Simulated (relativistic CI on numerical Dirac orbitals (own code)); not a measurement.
Energy levels of Pu71+

Calculated at this level of theory: Dirac-Coulomb-Breit CI, KLI orbitals optimised for each configuration, model QED, unscaled Slater integrals (own radial code, finite nucleus).

Configuration list (outside the closed core [Ne]): 3s2 3p6 3d5, 3s2 3p5 3d6, 3s2 3p4 3d7, 3s 3p6 3d6, 3p6 3d7, 3s 3p5 3d7, 3s2 3p6 3d4 4s, 3s2 3p6 3d4 4p, 3s2 3p4 3d6 4s, 3s2 3p5 3d5 4s, 3s2 3p6 3d4 4f, 3s2 3p6 3d3 4s2, 3s 3p6 3d5 4s. Levels of other configurations are missing.

| No. | Configuration | Term | J | E (eV) | % | Next component (%) | jj configuration (%) |
| --- | --- | --- | --- | --- | --- | --- | --- |
| 41 | 3s2 3p6 3d5 | 2S | 1/2 | 693.985 | 40 | 36 2P | 3d3/2 3d5/2^4 (98) |
| 42 | 3s2 3p5 3d6 | 2P° | 3/2 | 699.383 | 37 | 18 4D° | 3p3/2^3 3d5/2^2 (98) |
| 43 | 3s2 3p5 3d6 | 2D° | 5/2 | 717.433 | 28 | 22 2F° | 3p3/2^3 3d5/2^2 (98) |
| 44 | 3s2 3p6 3d5 | 2D | 3/2 | 717.548 | 73 | 15 2P | 3d3/2 3d5/2^4 (99) |
| 45 | 3s2 3p5 3d6 | 2P° | 3/2 | 718.813 | 27 | 23 2D° | 3p3/2^3 3d5/2^2 (99) |
| 46 | 3s2 3p5 3d6 | 6F° | 11/2 | 852.500 | 46 | 20 2H° | 3p3/2^3 3d3/2^3 3d5/2^3 (98) |
| 47 | 3s2 3p5 3d6 | 6F° | 9/2 | 854.661 | 39 | 18 4F° | 3p3/2^3 3d3/2^3 3d5/2^3 (99) |
| 48 | 3s2 3p5 3d6 | 4H° | 13/2 | 857.973 | 68 | 23 4I° | 3p3/2^3 3d3/2^3 3d5/2^3 (99) |
| 49 | 3s2 3p5 3d6 | 4P° | 5/2 | 865.862 | 24 | 17 2F° | 3p3/2^3 3d3/2^3 3d5/2^3 (99) |
| 50 | 3s2 3p5 3d6 | 2D° | 3/2 | 866.327 | 30 | 25 4F° | 3p3/2^3 3d3/2^3 3d5/2^3 (99) |
| 51 | 3s2 3p5 3d6 | 4F° | 7/2 | 866.663 | 34 | 20 6D° | 3p3/2^3 3d3/2^3 3d5/2^3 (99) |
| 52 | 3s2 3p5 3d6 | 4I° | 15/2 | 868.078 | 65 | 35 2K° | 3p3/2^3 3d3/2^3 3d5/2^3 (100) |
| 53 | 3s2 3p5 3d6 | 6D° | 9/2 | 869.392 | 22 | 21 4F° | 3p3/2^3 3d3/2^3 3d5/2^3 (99) |
| 54 | 3s2 3p5 3d6 | 2F° | 7/2 | 872.171 | 36 | 18 4D° | 3p3/2^3 3d3/2^3 3d5/2^3 (100) |
| 55 | 3s2 3p5 3d6 | 4P° | 1/2 | 878.507 | 34 | 25 4D° | 3p3/2^3 3d3/2^3 3d5/2^3 (99) |
| 56 | 3s2 3p5 3d6 | 2I° | 13/2 | 879.321 | 46 | 43 4H° | 3p3/2^3 3d3/2^3 3d5/2^3 (100) |
| 57 | 3s2 3p5 3d6 | 4G° | 11/2 | 881.072 | 40 | 26 4H° | 3p3/2^3 3d3/2^3 3d5/2^3 (99) |
| 58 | 3s2 3p5 3d6 | 2G° | 9/2 | 881.869 | 32 | 28 4F° | 3p3/2^3 3d3/2^3 3d5/2^3 (99) |
| 59 | 3s2 3p5 3d6 | 4D° | 3/2 | 883.427 | 25 | 24 2P° | 3p3/2^3 3d3/2^3 3d5/2^3 (99) |
| 60 | 3s2 3p5 3d6 | 4D° | 7/2 | 887.318 | 30 | 17 2F° | 3p3/2^3 3d3/2^3 3d5/2^3 (99) |
| 61 | 3s2 3p6 3d5 | 2D | 5/2 | 892.500 | 33 | 23 2F | 3d5/2^5 (99) |
| 62 | 3s2 3p5 3d6 | 4D° | 5/2 | 894.217 | 21 | 17 2F° | 3p3/2^3 3d3/2^3 3d5/2^3 (99) |
| 63 | 3s2 3p5 3d6 | 4G° | 9/2 | 899.771 | 36 | 35 2G° | 3p3/2^3 3d3/2^3 3d5/2^3 (99) |
| 64 | 3s2 3p5 3d6 | 4D° | 5/2 | 901.197 | 40 | 14 2F° | 3p3/2^3 3d3/2^3 3d5/2^3 (99) |
| 65 | 3s2 3p5 3d6 | 2P° | 3/2 | 901.904 | 31 | 27 4D° | 3p3/2^3 3d3/2^3 3d5/2^3 (98) |
| 66 | 3s2 3p5 3d6 | 2H° | 11/2 | 909.443 | 58 | 24 4G° | 3p3/2^3 3d3/2^3 3d5/2^3 (99) |
| 67 | 3s2 3p5 3d6 | 2F° | 7/2 | 910.229 | 40 | 23 2G° | 3p3/2^3 3d3/2^3 3d5/2^3 (99) |
| 68 | 3s2 3p5 3d6 | 2F° | 5/2 | 912.467 | 27 | 19 2D° | 3p3/2^3 3d3/2^3 3d5/2^3 (98) |
| 69 | 3s2 3p5 3d6 | 4D° | 7/2 | 913.451 | 23 | 22 2F° | 3p3/2^3 3d3/2^3 3d5/2^3 (98) |
| 70 | 3s2 3p5 3d6 | 2D° | 3/2 | 915.577 | 40 | 16 4P° | 3p3/2^3 3d3/2^3 3d5/2^3 (99) |
| 71 | 3s2 3p5 3d6 | 4D° | 5/2 | 918.512 | 30 | 21 4F° | 3p3/2^3 3d3/2^3 3d5/2^3 (99) |
| 72 | 3s2 3p5 3d6 | 4P° | 1/2 | 919.106 | 35 | 26 4D° | 3p3/2^3 3d3/2^3 3d5/2^3 (98) |
| 73 | 3s2 3p5 3d6 | 2F° | 5/2 | 923.633 | 32 | 22 2D° | 3p3/2^3 3d3/2^3 3d5/2^3 (98) |
| 74 | 3s2 3p5 3d6 | 2G° | 9/2 | 924.343 | 31 | 20 4F° | 3p3/2^3 3d3/2^3 3d5/2^3 (99) |
| 75 | 3s2 3p5 3d6 | 2H° | 11/2 | 924.917 | 47 | 26 2I° | 3p3/2^3 3d3/2^3 3d5/2^3 (99) |
| 76 | 3s2 3p5 3d6 | 2F° | 7/2 | 925.542 | 30 | 26 4F° | 3p3/2^3 3d3/2^3 3d5/2^3 (99) |
| 77 | 3s2 3p5 3d6 | 4D° | 3/2 | 929.107 | 22 | 20 6P° | 3p3/2^3 3d3/2^3 3d5/2^3 (97) |
| 78 | 3s2 3p5 3d6 | 2G° | 7/2 | 932.528 | 32 | 29 2F° | 3p3/2^3 3d3/2^3 3d5/2^3 (99) |
| 79 | 3s2 3p5 3d6 | 4D° | 1/2 | 933.751 | 39 | 33 2P° | 3p3/2^3 3d3/2^3 3d5/2^3 (99) |
| 80 | 3s2 3p5 3d6 | 2G° | 9/2 | 934.972 | 59 | 17 4G° | 3p3/2^3 3d3/2^3 3d5/2^3 (99) |
| 81 | 3s2 3p5 3d6 | 4P° | 3/2 | 937.822 | 33 | 21 2P° | 3p3/2^3 3d3/2^3 3d5/2^3 (98) |
| 82 | 3s2 3p5 3d6 | 2D° | 5/2 | 943.147 | 26 | 22 4P° | 3p3/2^3 3d3/2^3 3d5/2^3 (99) |
| 83 | 3s2 3p5 3d6 | 2G° | 9/2 | 943.166 | 39 | 28 2H° | 3p3/2^3 3d3/2^3 3d5/2^3 (99) |
| 84 | 3s2 3p5 3d6 | 2F° | 7/2 | 950.393 | 33 | 22 4F° | 3p3/2^3 3d3/2^3 3d5/2^3 (99) |
| 85 | 3s2 3p5 3d6 | 2F° | 5/2 | 952.175 | 38 | 26 2D° | 3p3/2^3 3d3/2^3 3d5/2^3 (99) |

Energies count from the lowest computed level; ° marks odd parity. Filled j subshells are mostly left out of the jj labels.

The mean weight of the leading LS term, summed over parents, in these 45 levels is 37 %, and that of the leading jj configuration (from the same eigenvectors) 99 %, so the LS labels are nominal.

At this charge energies of transitions that change n are usually good to better than 1 %, and those within a shell (Δn = 0) to a few per cent.

LS names give the leading component of a level, which can be under half, so a name can repeat, a term be missing and a line seem to break the LS rules.

The calculation behind this needed 2 s (wall time) on one thread (processor not recorded).
